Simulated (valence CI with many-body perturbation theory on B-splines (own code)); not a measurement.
Values are calculated unless marked as measured or tabulated.
## Es XLIX: magnetic and hyperfine properties of the levels

Level of theory: configuration interaction combined with many-body perturbation theory (CI+MBPT): five valence electrons over a frozen Dirac-Fock core [Kr] 4d10, radial functions for each j: 7 s, 7 p, 7 d, 7 f, 4 g, 2 h, with the one-electron correlation potential Σ1 (screened to all orders), the two-electron term Σ2, the three-electron term Σ3, Breit, model QED; selected single and double excitations, second order for the rest, scaled by the run's own slope (own B-spline code, finite nucleus).

The last digits are not significant, and no measured levels were compared; by estimate large intervals hold to a few tenths of a per cent, small ones and those within an open d or f shell to about a per cent. Among the levels kept, up to 520 cm⁻¹ of a level comes from second order outside the variational space, and about a tenth of that is noise between levels of different J, which matters for small intervals. Only levels of the ground parity were solved; by the run's estimate the other parity begins above the list, which can be wrong where configurations are misplaced.

A/g_I is the dipole constant over the nuclear g factor μ/I (μ in nuclear magnetons, uniformly magnetised nucleus), B/Q the quadrupole constant per barn. Both hold the static response of the core; the bare values leave it out. Large factors of s and p1/2 electrons are usually good to 5 to 10 %; those of open d and f shells near neutrality can be off by tens of per cent, and small factors of p3/2, d and f electrons come from cancelling terms and can be off by a factor of two or in sign, in half-filled shells by more. B is blank for J = 1/2, where it vanishes, and for nearly pure S terms. Energies count from the lowest level.

Levels are named by their leading jj configuration (3d3/2^4 stands for four electrons in 3d with j = 3/2), which in mixed levels can hold well under half, so a name can repeat and another be missing. Letters in brackets count levels of one name in rising energy.

```tsv
Level	E (eV)	g	A/g_I (MHz)	A/g_I bare	B/Q (MHz/b)	B/Q bare
(4f5/2^5) J=5/2	0.000	0.741	17800	17000	-17500	-16000
(4f5/2^4 4f7/2) J=7/2 [a]	16.971	0.968	12100	12200	-14500	-13300
(4f5/2^4 4f7/2) J=5/2 [a]	18.487	0.909	14300	14200	-10300	-9280
(4f5/2^4 4f7/2) J=3/2 [a]	19.396	0.839	16900	16800	-5090	-4510
(4f5/2^4 4f7/2) J=1/2	21.299	-0.091	39800	36200		
(4f5/2^4 4f7/2) J=15/2	22.437	0.991	12500	12800	4090	3310
(4f5/2^4 4f7/2) J=9/2 [a]	22.915	1.004	11900	12200	-7370	-6830
(4f5/2^4 4f7/2) J=11/2 [a]	24.547	1.002	12200	12600	-1710	-1710
(4f5/2^4 4f7/2) J=13/2	25.238	0.994	12400	12800	-1540	-1650
(4f5/2^4 4f7/2) J=7/2 [b]	26.480	1.083	10200	10900	793	667
(4f5/2^4 4f7/2) J=9/2 [b]	29.295	1.090	10400	11100	11800	10600
(4f5/2^4 4f7/2) J=5/2 [b]	31.511	1.268	6110	7500	2020	1710
(4f5/2^4 4f7/2) J=11/2 [b]	32.651	1.119	10100	10900	22000	19700
(4f5/2^4 4f7/2) J=3/2 [b]	34.159	1.523	-1010	1240	9450	8470
(4f5/2^3 4f7/2^2) J=9/2 [a]	38.087	1.019	10500	10700	-11000	-10100
(4f5/2^3 4f7/2^2) J=5/2 [a]	38.889	0.908	14500	14500	-12000	-10900
(4f5/2^3 4f7/2^2) J=15/2 [a]	39.934	1.060	10800	11400	-3030	-3050
(4f5/2^3 4f7/2^2) J=3/2 [a]	40.264	0.751	17800	17100	205	115
(4f5/2^3 4f7/2^2) J=11/2 [a]	40.341	1.037	10600	11000	-8030	-7360
(4f5/2^3 4f7/2^2) J=7/2 [a]	40.905	1.031	9890	10100	434	399
(4f5/2^3 4f7/2^2) J=1/2	40.989	0.216	36600	34700		
(4f5/2^3 4f7/2^2) J=13/2 [a]	41.127	1.048	10800	11300	-6180	-5760
(4f5/2^3 4f7/2^2) J=17/2 [a]	42.009	1.016	11500	11900	11200	9910
(4f5/2^3 4f7/2^2) J=7/2 [b]	43.501	1.068	11000	11700	4840	4330
(4f5/2^3 4f7/2^2) J=5/2 [b]	43.866	1.133	7420	8040	1990	1850
(4f5/2^4 4f7/2) J=7/2 [c]	44.443	1.221	7610	8880	14200	12700
(4f5/2^3 4f7/2^2) J=9/2 [b]	44.469	1.076	9710	10200	9960	8920
(4f5/2^3 4f7/2^2) J=15/2 [b]	45.178	1.002	11800	12100	1940	1730
(4f5/2^3 4f7/2^2) J=9/2 [c]	45.496	1.033	11200	11600	-1060	-1010
(4f5/2^3 4f7/2^2) J=19/2	45.524	1.028	11400	11800	16800	15000
(4f5/2^3 4f7/2^2) J=21/2	45.782	1.031	11500	12000	22500	20100
(4f5/2^3 4f7/2^2) J=3/2 [b]	45.808	1.545	-5140	-3320	7670	6900
(4f5/2^3 4f7/2^2) J=11/2 [b]	46.358	1.028	11600	12100	-1340	-1280
(4f5/2^3 4f7/2^2) J=17/2 [b]	46.414	0.999	12300	12600	-296	-261
(4f5/2^3 4f7/2^2) J=13/2 [b]	46.603	0.997	12500	12800	-1710	-1540
(4f5/2^3 4f7/2^2) J=13/2 [c]	47.111	1.020	11500	11900	1540	1360
(4f5/2^3 4f7/2^2) J=11/2 [c]	48.208	1.102	9230	9870	20000	18000
(4f5/2^3 4f7/2^2) J=9/2 [d]	48.235	1.056	11000	11600	1730	1530
(4f5/2^3 4f7/2^2) J=5/2 [c]	48.374	0.845	16400	16200	8060	7230
(4f5/2^3 4f7/2^2) J=15/2 [c]	50.043	1.069	10400	11000	7060	6120
```

Time and hardware: the calculation behind this needed 7.5 min of wall time on one thread of Intel Xeon at 2.3 GHz. The host was shared, so the time is rough.
